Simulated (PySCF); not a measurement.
Constitutional and geometric isomers with formula CH7BN2. Gas-phase values, no solvent. One relaxed conformer stands for each flexible species; it need not be the lowest. Strings in code marks are SMILES.

Quantity: vertical ionisation energy (energy after one electron is removed minus that of the parent at the parent's geometry), in eV.

A: `CNBN` (C–N–B–N torsion 180°)
B: `BNCN`
C: `NBCN`

Q: Order them by vertical ionisation energy (energy after one electron is removed minus that of the parent at the parent's geometry) (lowest first) at the level PBE-D3(BJ)/def2-TZVP // B3LYP-D3(BJ)/def2-TZVP (PySCF).

A: A (8.37 eV), C (8.68 eV), B (9.34 eV)
